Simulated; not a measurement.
Values are calculated unless marked as measured or tabulated.
All-electron atom: Au V in [Xe] 4f14 5d7. Level of theory: scalar-relativistic Kohn-Sham, PBE, spin-polarised, spherical densities, finite nucleus; open shells are filled with parallel spins first (spin-orbit coupling, left out, can overturn this in heavy ions); Fermi nuclear charge, rms radius 5.4371 fm (a radial shooting solver on a logarithmic mesh with Libxc functionals).

Unscreened Slater integrals over Kohn-Sham orbitals (cm^-1). They are taken over the spin-up orbitals.

F0(5d,5d): 143510
F2(5d,5d): 75834
F4(5d,5d): 50763
F0(5d,5p): 160440
F2(5d,5p): 81246
G1(5d,5p): 98539
G3(5d,5p): 61405
F0(5d,4f): 183700
F2(5d,4f): 44597
F4(5d,4f): 21011
G1(5d,4f): 14467
G3(5d,4f): 13833
G5(5d,4f): 11128
F0(5p,5p): 186920
F2(5p,5p): 101130
F0(5p,4f): 229900
F2(5p,4f): 71670
G2(5p,4f): 27035
G4(5p,4f): 22976
F0(4f,4f): 402790
F2(4f,4f): 200150
F4(4f,4f): 127480
F6(4f,4f): 92274

Derived for the open shells (J is the average intra-shell exchange parameter used in DFT+U). 5d: Racah B = F2/49 - 5 F4/441 = 972.1 cm^-1, C = 35 F4/441 = 4029 cm^-1, C/B = 4.14, F4/F2 = 0.669, J = (F2 + F4)/14 = 9043 cm^-1.

Cost: the calculation behind this needed 0.28 s on one thread of Intel Xeon Platinum 8375C. The host was shared with other jobs.
